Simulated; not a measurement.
A set of 12 reactions (ligand exchange), with CCSD(T)/CBS values in kJ/mol:

```tsv
reaction	ΔE
`[SiH3]OB1N[SiH2]1` + `OC(S)S` → `OC(S)S[SiH3]` + `OB1N[SiH2]1`	37.9
`[CH3][SnH2][SiH2]Cl` + `[OH][AlH2]` → `[CH3][SnH2][O][AlH2]` + `[SiH3]Cl`	-13.6
`O[Si](O)(O)O[SiH2]F` + H₂Se → `O[Si](O)(O)[SeH]` + `O[SiH2]F`	71.3
`N[SiH](O)[Si](N)(O)O` + `N[SiH2]S` → `N[SiH2]S[SiH](N)O` + `N[SiH](O)O`	-105.8
`BCB(C)Cl` + CH₃NH₂ → `CNB(C)Cl` + `BC`	-119.0
`B[CH2][SnH2][Cl]` + HCl → `[Cl][SnH2][Cl]` + `BC`	-69.7
`C[SiH2]CF` + `BN[SiH](C)C` → `BN([SiH2]C)[SiH](C)C` + `CF`	-70.2
`CO[SiH2]B(O)F` + `O[SiH3]` → `OB(F)O[SiH3]` + `CO[SiH3]`	-145.9
`[F][GeH2][CH2][GeH3]` + `N=C1O[SiH2]1` → `[GeH3]/[N]=C1\O[SiH2]1` + `[CH3][GeH2][F]`	-21.2
`BC(=N)F` + `[SiH3]N[SiH3]` → `BN([SiH3])[SiH3]` + `N=CF`	-123.6
`C[SiH](O)O[SiH3]` + NH₃ → `N[SiH3]` + `C[SiH](O)O`	63.7
`C[N]([GeH3])[SiH2]F` + `CO[SiH2]N` → `CO[SiH2]N[SiH2]F` + `C[NH][GeH3]`	8.1
```

Gas-phase electronic energies from the program, PBE0-D4/def2-TZVP geometries. CBS: MP2 limit from def2 TZ/QZ plus the TZ coupled-cluster correction, frozen cores. This one scheme is used for every species. Functionals use def2-TZVPP. B3LYP here is the variant with VWN-RPA as its local correlation; programs differ in this. Elements past krypton have def2 core potentials. For Ge, Se, Sn outer-core shells are correlated without core-valence functions, which leaves a few kJ/mol of doubt a bond. Scalar relativity is left out up to krypton. One conformer a species, not always the lowest.

Problem. Give the mean, mean absolute and largest difference (level minus CCSD(T)/CBS, kJ/mol) for: PBE-D4, PBE0-D4, B3LYP-D4, ωB97X-V, PBE, r2SCAN, PBE0, B3LYP, HF/def2-TZVPP, MP2/def2-TZVPP, CCSD(T)/def2-TZVPP, HF/def2-QZVPP, SCS-MP2/def2-QZVPP, MP2/CBS(def2). (Estimate.)

Solution. Computed: 
```json
{"level": "PBE-D4", "mean": "1.9", "mean absolute": "9.0", "largest": "19.5"}
{"level": "PBE0-D4", "mean": "0.6", "mean absolute": "5.8", "largest": "16.6"}
{"level": "B3LYP-D4", "mean": "-0.4", "mean absolute": "3.6", "largest": "-10.2"}
{"level": "ωB97X-V", "mean": "-0.2", "mean absolute": "3.2", "largest": "-11.5"}
{"level": "PBE", "mean": "2.3", "mean absolute": "10.9", "largest": "22.5"}
{"level": "r2SCAN", "mean": "-0.6", "mean absolute": "3.9", "largest": "11.1"}
{"level": "PBE0", "mean": "0.9", "mean absolute": "7.5", "largest": "15.9"}
{"level": "B3LYP", "mean": "0.3", "mean absolute": "7.0", "largest": "18.6"}
{"level": "HF/def2-TZVPP", "mean": "-3.8", "mean absolute": "15.0", "largest": "-35.4"}
{"level": "MP2/def2-TZVPP", "mean": "-2.7", "mean absolute": "4.1", "largest": "-10.8"}
{"level": "CCSD(T)/def2-TZVPP", "mean": "0.2", "mean absolute": "1.8", "largest": "4.9"}
{"level": "HF/def2-QZVPP", "mean": "-3.7", "mean absolute": "15.8", "largest": "-36.4"}
{"level": "SCS-MP2/def2-QZVPP", "mean": "-2.4", "mean absolute": "4.0", "largest": "-9.6"}
{"level": "MP2/CBS(def2)", "mean": "-2.9", "mean absolute": "3.5", "largest": "-11.2"}
```

The largest T1 diagnostic in the set is 0.017, for `N=C1O[SiH2]1` (customary mark 0.02).

CCSD(T)/CBS is a level of theory with its own doubt, and the functionals carry their triple-zeta basis error, so these figures describe this set and don't rank the functionals.

Wall-clock times of runs on species here (2 to 21 atoms): PBE-D4/def2-TZVPP single point (47 runs), 0.25 to 39 s each on 2 to 4 threads, plus one NVIDIA H100 GPU for 7 of the runs; B3LYP-D4/def2-TZVPP single point (47 runs), 0.25 to 57 s each on 2 to 4 threads, plus one NVIDIA H100 GPU for 7 of the runs; wB97X-V/def2-TZVPP single point (47 runs), 0.6 to 19 s each on 2 to 4 threads, plus one NVIDIA H100 GPU for 7 of the runs; CCSD(T)/def2-QZVPP single point (12 runs), 0.95 s to 5.7 min each on 2 to 4 threads, plus one NVIDIA H100 GPU for 4 of the runs; PBE0-D4/def2-TZVP relaxation (47 runs), 0.65 s to 3.6 min each on 2 to 4 threads, plus one NVIDIA H100 GPU for 9 of the runs; PBE0-D4/def2-TZVP vibrational analysis (32 runs), 1.5 s to 4.2 min each on 2 to 4 threads, plus one NVIDIA H100 GPU for one of the runs. They ran on various AMD EPYC and Arm Neoverse processors (where recorded). Some hosts and some GPUs were shared, so the times are rough. The program was a development build.
